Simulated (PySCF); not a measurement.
A series of related molecules.

All values: PBE0/pcSseg-1 (PySCF) at GFN2-xTB geometries, gas phase, one conformer each.

Question: Rank by the highest Hirshfeld charge on any atom, lowest value first.
A. `Cl[SiH2]CC1CC1`
B. `ClC[Si@H](Cl)CC1CC1`
C. `CC#C[Si@@H](Cl)CC1CC1`
D. `CO[Si@@H](Cl)CC1CC1`
E. `CS[Si@H](CC1CC1)Cl`

Answer: E (+0.333 e), A (+0.348 e), B (+0.363 e), C (+0.377 e), D (+0.410 e).

Question: Rank by HOMO–LUMO gap, highest first.
A. `C([Si@@H](C[SiH3])Cl)C1CC1`
B. `CC#C[Si@@H](Cl)CC1CC1`
C. `CC(=O)O[Si@@H](Cl)CC1CC1`
D. `ClC[Si@H](Cl)CC1CC1`
E. `ClC(Cl)[Si@H](Cl)CC1CC1`
F. `Cl[Si@H](CC1CC1)C1CC1`

Answer: F (8.50 eV), A (8.22 eV), D (8.09 eV), C (7.78 eV), E (7.65 eV), B (7.44 eV).

Question: Rank by the lowest IAO charge on any atom, highest value first.
A. `CO[Si@@H](Cl)CC1CC1`
B. `[SiH3]C[Si@@H](Cl)CC1CC1`
C. `CC(=O)O[Si@@H](Cl)CC1CC1`
D. `C([Si@H](C1CC1)Cl)C1CC1`

Answer: D (-0.541 e), C (-0.595 e), A (-0.639 e), B (-0.834 e).

All values together:

| SMILES | change | formula | μ (D) | HOMO (eV) | LUMO (eV) | lowest IAO charge (e) | highest IAO charge (e) | lowest Hirshfeld charge (e) | highest Hirshfeld charge (e) |
| --- | --- | --- | --- | --- | --- | --- | --- | --- | --- |
| Cl[SiH2]CC1CC1 | parent | C4H9ClSi | 1.77 | -7.78 | 0.57 | -0.541 (C) | +0.806 (Si) | -0.156 (C) | +0.348 (Si) |
| Cl[Si@H](CC1CC1)C1CC1 | H on Si replaced by cPr | C7H13ClSi | 2.15 | -7.59 | 0.91 | -0.541 (C) | +0.942 (Si) | -0.159 (C) | +0.367 (Si) |
| [SiH3]C[Si@@H](Cl)CC1CC1 | H on Si replaced by CH2SiH3 | C5H13ClSi2 | 1.42 | -7.72 | 0.50 | -0.834 (C) | +0.938 (Si) | -0.249 (C) | +0.368 (Si) |
| CS[Si@@H](Cl)CC1CC1 | H on Si replaced by SCH3 | C5H11ClSSi | 0.89 | -6.98 | 0.21 | -0.539 (C) | +0.850 (Si) | -0.155 (C) | +0.333 (Si) |
| C=C(C)[Si@H](Cl)CC1CC1 | H on Si replaced by isopropenyl | C7H13ClSi | 2.20 | -7.44 | -0.32 | -0.538 (C) | +0.923 (Si) | -0.158 (C) | +0.364 (Si) |
| CO[Si@@H](Cl)CC1CC1 | H on Si replaced by OCH3 | C5H11ClOSi | 1.44 | -7.66 | 1.15 | -0.639 (O) | +1.144 (Si) | -0.222 (O) | +0.410 (Si) |
| CC#C[Si@@H](Cl)CC1CC1 | H on Si replaced by propynyl | C7H11ClSi | 2.54 | -7.50 | -0.06 | -0.539 (C) | +0.952 (Si) | -0.186 (C) | +0.377 (Si) |
| CC(=O)O[Si@@H](Cl)CC1CC1 | H on Si replaced by OCOCH3 | C6H11ClO2Si | 1.01 | -7.86 | -0.08 | -0.595 (O) | +1.133 (Si) | -0.250 (O) | +0.419 (Si) |
| ClC(Cl)[Si@H](Cl)CC1CC1 | H on Si replaced by CHCl2 | C5H9Cl3Si | 1.60 | -7.90 | -0.25 | -0.540 (C) | +0.940 (Si) | -0.159 (C) | +0.346 (Si) |
| ClC[Si@H](Cl)CC1CC1 | H on Si replaced by CH2Cl | C5H10Cl2Si | 0.81 | -7.84 | 0.25 | -0.541 (C) | +0.942 (Si) | -0.157 (C) | +0.363 (Si) |

Conformers: `[Cl:1][SiH2:2][CH2:3][CH:4]1[CH2:5][CH2:6]1` with Cl1–Si2–C3–C4 62°, Si2–C3–C4–C5 82°; `[Cl:1][Si@H:2]([CH2:3][CH:4]1[CH2:5][CH2:6]1)[CH:7]1[CH2:8][CH2:9]1` with Cl1–Si2–C3–C4 180°, Si2–C3–C4–C5 -154°, Cl1–Si2–C7–C8 -150°; `[SiH3:1][CH2:2][Si@@H:3]([Cl:4])[CH2:5][CH:6]1[CH2:7][CH2:8]1` with Si1–C2–Si3–Cl4 179°, C2–Si3–C5–C6 -69°, Si3–C5–C6–C7 154°; `[CH3:1][S:2][Si@@H:3]([Cl:4])[CH2:5][CH:6]1[CH2:7][CH2:8]1` with C1–S2–Si3–Cl4 47°, S2–Si3–C5–C6 -176°, Si3–C5–C6–C7 -154°; `[CH2:1]=[C:2]([CH3:3])[Si@H:4]([Cl:5])[CH2:6][CH:7]1[CH2:8][CH2:9]1` with C1–C2–Si4–Cl5 31°, C2–Si4–C6–C7 -62°, Si4–C6–C7–C8 154°; `[CH3:1][O:2][Si@@H:3]([Cl:4])[CH2:5][CH:6]1[CH2:7][CH2:8]1` with C1–O2–Si3–Cl4 53°, O2–Si3–C5–C6 61°, Si3–C5–C6–C7 152°; `[CH3:1][C:2]#[C:3][Si@@H:4]([Cl:5])[CH2:6][CH:7]1[CH2:8][CH2:9]1` with C3–Si4–C6–C7 -61°, Si4–C6–C7–C8 153°; `[CH3:1][C:2](=[O:3])[O:4][Si@@H:5]([Cl:6])[CH2:7][CH:8]1[CH2:9][CH2:10]1` with C1–C2–O4–Si5 179°, C2–O4–Si5–Cl6 -177°, O4–Si5–C7–C8 -50°, Si5–C7–C8–C9 155°; `[Cl:1][CH:2]([Cl:3])[Si@H:4]([Cl:5])[CH2:6][CH:7]1[CH2:8][CH2:9]1` with Cl1–C2–Si4–Cl5 -171°, C2–Si4–C6–C7 -177°, Si4–C6–C7–C8 154°; `[Cl:1][CH2:2][Si@H:3]([Cl:4])[CH2:5][CH:6]1[CH2:7][CH2:8]1` with Cl1–C2–Si3–Cl4 -179°, C2–Si3–C5–C6 58°, Si3–C5–C6–C7 -157°.

Question: Give the shifts from the parent, `Cl[SiH2]CC1CC1`.

Answer: 
| SMILES | change in μ (D) | change in HOMO (eV) | change in LUMO (eV) |
| --- | --- | --- | --- |
| Cl[Si@H](CC1CC1)C1CC1 | +0.38 | +0.19 | +0.34 |
| [SiH3]C[Si@@H](Cl)CC1CC1 | -0.35 | +0.06 | -0.07 |
| CS[Si@@H](Cl)CC1CC1 | -0.88 | +0.80 | -0.36 |
| C=C(C)[Si@H](Cl)CC1CC1 | +0.43 | +0.34 | -0.89 |
| CO[Si@@H](Cl)CC1CC1 | -0.33 | +0.12 | +0.58 |
| CC#C[Si@@H](Cl)CC1CC1 | +0.77 | +0.28 | -0.63 |
| CC(=O)O[Si@@H](Cl)CC1CC1 | -0.76 | -0.08 | -0.65 |
| ClC(Cl)[Si@H](Cl)CC1CC1 | -0.17 | -0.12 | -0.82 |
| ClC[Si@H](Cl)CC1CC1 | -0.96 | -0.06 | -0.32 |

Timing: 10 timed runs behind this (PBE0/pcSseg-1 NMR shielding; inputs of 15 to 22 atoms) took 18 to 91 s of wall time each (median 51 s), on one thread of Arm Neoverse N1 or Arm Neoverse V2. The hosts were shared, so the times are rough.
